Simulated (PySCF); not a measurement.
# Polarisability and C₆ of Ra (radium, neutral)

[Rn] 6d1 7s1, high-spin 3D determinant (an excited configuration). Computed with PySCF 2.14 in aug-cc-pVDZ-X2C (9s8p6d1f, 70 functions), with scalar relativity by spin-free X2C-1e. Coupled (time-dependent) response in atomic units; α is the mean over directions. A double-zeta set is small for polarisabilities.

```
method  mean α (bohr³)         α xx, yy, zz  C₆ (like pair)   S(−4)
PBEsol           367.9  465.2, 465.2, 173.4            3977  797500
```

S(−4) is the Cauchy moment in α(ω) = α(0) + S(−4) ω² + …

Spin-orbit coupling is absent.

α(iu) at PBEsol:

```csv
u (hartree),α(iu) (bohr³)
0,367.9
0.0500,147.1
0.100,84.39
0.200,38.43
0.300,24.03
0.500,13.67
0.750,8.410
1.00,5.652
1.50,2.974
2.00,1.799
3.00,0.8490
5.00,0.3169
```

A single London oscillator, α(iu) = α/(1 + u²/ω²), gives C₆ = (3/4) ω α². Matching the computed C₆ needs ω = 4 × 3977 / (3 × 367.9²) = 0.0392 hartree.

The components differ because the open shell of this determinant is not spherical; for a pure term their mean is the scalar polarisability.

Spin-orbit coupling, absent here, splits the open shell strongly.
